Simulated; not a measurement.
Effect of the nuclear size on neutral astatine, [Hg] 6p5. All-electron calculation, Dirac Kohn-Sham, LDA (Slater exchange, Perdew-Wang correlation), spin-unpolarised, spherical densities, finite nucleus; open shells fill j = l - 1/2 first; Fermi nuclear charge, rms radius 5.5391 fm. Program: a radial shooting solver on a logarithmic mesh with Libxc functionals. The rms radius is varied about that value; shifts are against it.

| rms radius (fm) | total energy shift (eV) | density at nucleus (e/bohr^3) | 1s1/2 shift (meV) | 2s1/2 shift (meV) | 6s1/2 shift (meV) | 6p1/2 shift (meV) | 6p3/2 shift (meV) | 7s1/2 (empty) shift (meV) |
|---|---|---|---|---|---|---|---|---|
| 4.5088 | -60.2 | 3.844e+06 | -23800 | -3730 | -6.95 | 0.272 | 0.531 | -0.565 |
| 5.3618 | -10.8 | 3.543e+06 | -4280 | -670 | -1.25 | 0.049 | 0.096 | -0.102 |
| 5.5391 | 0 | 3.489e+06 | 0.000 | 0.000 | 0.000 | 0.000 | 0.000 | 0.000 |
| 6.0044 | 29.3 | 3.358e+06 | 11600 | 1810 | 3.38 | -0.132 | -0.259 | 0.275 |
| 6.3589 | 52.4 | 3.269e+06 | 20700 | 3240 | 6.05 | -0.236 | -0.463 | 0.492 |

Slopes of the eigenvalues against <r^2> in GHz/fm^2, as finite differences over the two radii next to the reference (eigenvalue slopes, not the field-shift constants of lines): 1s1/2 525000, 2s1/2 82200, 6s1/2 153, 6p1/2 -5.98, 6p3/2 -11.7, 7s1/2 (empty) 12.5.

Cost: 5 timed runs behind this took 0.17 s of wall time each, on one thread (processor not recorded).
